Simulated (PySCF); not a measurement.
Several molecules and their computed UV-vis stick spectra, shuffled. Theory: PySCF, TDDFT wB97X-D/def2-SVPD, vertical, gas phase, core orbitals frozen in the response. Geometries: PBE0-D3(BJ)/def2-SVP; one conformer of each isolated species. Triplets are in the Tamm–Dancoff approximation.

A. `BC(C)C`
B. `[H][Cu]<-[c-]1n(C)cc[n+]1C`
C. `c1cc[n+](cc1)[BH2-]COC`

Lowest singlet levels (six at most, fewer where fewer were computed) with oscillator strengths:

1. 304 nm (f 0.063); 262 nm (f 0.024); 258 nm (f 0.005); 252 nm (f 0.000); 251 nm (f 0.088); 249 nm (f 0.129); T1 3.81 eV
2. 216 nm (f 0.007); 203 nm (f 0.001); 159 nm (f 0.048); 158 nm (f 0.004); 150 nm (f 0.050); 139 nm (f 0.092); T1 5.22 eV
3. 248 nm (f 0.017); 241 nm (f 0.133); 230 nm (f 0.024); 228 nm (f 0.001); 211 nm (f 0.058); 204 nm (f 0.071); T1 4.14 eV

Task: Match each spectrum to its molecule.

Result: 1 = B, 2 = A, 3 = C.
- A: S1 at 5.74 eV, HOMO→LUMO (93%); Löwdin shares by element: HOMO carbon 49%, boron 23% (atoms not listed hold the other 29%); LUMO boron 52%, hydrogen 20% or more, carbon 13% or more; HOMO -10.22 and LUMO 0.78 eV; point group Cs.
- B: S1 at 4.08 eV, HOMO→LUMO (87%), HOMO-2→LUMO (9%); for S1 the Löwdin share of copper is 61% in HOMO and 37% in LUMO; HOMO -7.20 and LUMO 1.26 eV.
- C: S1 at 4.99 eV, HOMO→LUMO (71%), HOMO-1→LUMO (16%); Löwdin shares by element: HOMO oxygen 54%, carbon 20% or more, hydrogen 6% or more (atoms not listed hold the other 20%); LUMO carbon 48% or more, nitrogen 21% (atoms not listed hold the other 32%); HOMO -8.73 and LUMO -0.17 eV.

Run times: 3 timed runs behind this (TDDFT wB97X-D/def2-SVPD; inputs of 13 to 22 atoms) took 44 s to 12 min of wall time each, on one thread of Arm Neoverse V1 or Arm Neoverse V2 (where recorded). Some hosts were shared with other jobs, which can slow a run.
